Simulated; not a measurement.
## Relaxing a trial structure of CH3FSiZn

The starting geometry of this gas-phase singlet was optimised with GFN2-xTB.

```xyz
7

C    -3.1436    0.7957   -0.7958
F    -1.1188    0.4788    1.2703
Si   -2.6125    0.0727    0.7236
Zn   -3.0925    1.0694    3.0625
H    -4.1082    0.5366   -1.1999
H    -2.8072    1.7831   -1.0723
H    -2.6987   -1.3228    1.1421
```

Task: Predict what becomes of its bonds when it is optimised with B3LYP-D3(BJ)/def2-SVP.

Result: It loosens into CH3FSi + Zn, which stay close as a complex. Contacts that open: Si3–Zn4 (2.59 → 3.10 Å).

The energy falls by 0.28 eV over 10 steps:

| step | E − E(last) (eV) |
| --- | --- |
| 1 | 0.282 |
| 2 | 0.095 |
| 3 | 0.042 |
| 4 | 0.014 |
| 5 | 0.004 |
| 6 | 0.000 |
| 7 | 0.000 |
| 8 | 0.000 |
| 9 | 0.000 |
| 10 | 0.000 |

Final geometry (Å):

```xyz
7

C    -3.1599    0.8385   -0.6989
F    -0.9289    0.3846    1.1343
Si   -2.4019   -0.0041    0.5682
Zn   -3.3905    1.2598    3.2237
H    -4.1255    0.4822   -1.0705
H    -2.8193    1.8074   -1.0714
H    -2.7555   -1.3547    1.0452
```

No frequencies were run, so the end isn't proven a minimum. Run with an electronic-structure code, 6.9 s on 2 threads of AMD EPYC 9B45 (Zen 5), on a shared host.
